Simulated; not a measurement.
Reactions of `C[O][Al]([OH])[OH]`.

Computed with an electronic-structure code on PBE0-D4/def2-TZVP structures; ΔE is electronic, products minus reactants. CBS: MP2 limit from def2 TZ/QZ plus the TZ coupled-cluster correction, frozen cores. This one scheme is used for every species. DFT in def2-TZVPP. Open shells (•) are unrestricted, without spin–orbit coupling. For Br, Se outer-core shells are correlated without core-valence functions, which leaves a few kJ/mol of doubt a bond. Scalar relativity is left out up to krypton. Each species was taken in one conformer, which may not be the lowest.

```
                                                        reaction  B2PLYP (kcal/mol)
     `C[O][Al]([OH])[OH]` + H₂Se → `[OH][Al]([OH])[SeH]` + CH₃OH                5.2
         `C[O][Al]([OH])[OH]` + H₂S → `C[O][Al]([OH])[SH]` + H₂O                7.7
                `C[O][Al]([OH])[OH]` → `[OH][Al][OH]`• + `C[O]`•              115.7
         `C[O][Al]([OH])[OH]` + HBr → `C[O][Al]([OH])[Br]` + H₂O               -5.5
                `C[O][Al]([OH])[OH]` → `C[O][Al][OH]`• + `[OH]`•              130.0
 `C[O][Al]([OH])[OH]` → `[CH2]` (triplet) + `[OH][Al]([OH])[OH]`               88.0
       `C[O][Al]([OH])[OH]` + HCl → `[OH][Al]([OH])[Cl]` + CH₃OH               -6.7
    `C[O][Al]([OH])[OH]` + `CCl` → `C[O][Al]([OH])[CH2]Cl` + H₂O               34.3
`C[O][Al]([OH])[OH]` + silanol → `C[O][Al]([OH])[O][SiH3]` + H₂O               -5.2
```

**Question.** Give the CCSD(T)/CBS values in the same order. (Best estimate.)

**Answer.** The program gave: 3.4, 5.7, 121.0, -7.4, 134.1, 88.9, -7.3, 32.2, -6.3 kcal/mol.

Largest T1 diagnostic: 0.019, for `C[O]`•.

Wall times of runs on species here (2 to 13 atoms): PBE0-D4/def2-TZVPP single point (21 runs), 0.2 to 3.7 s each on 2 to 4 threads, plus one NVIDIA H100 GPU for 2 of the runs; PBE0-D4/def2-TZVP vibrational analysis (20 runs), 0.8 s to 2.3 min each on 2 to 4 threads, plus one NVIDIA H100 GPU for one of the runs. They ran on various AMD EPYC, Arm Neoverse and Intel Xeon processors (where recorded). Some hosts and some GPUs were shared, and the program was a development build.
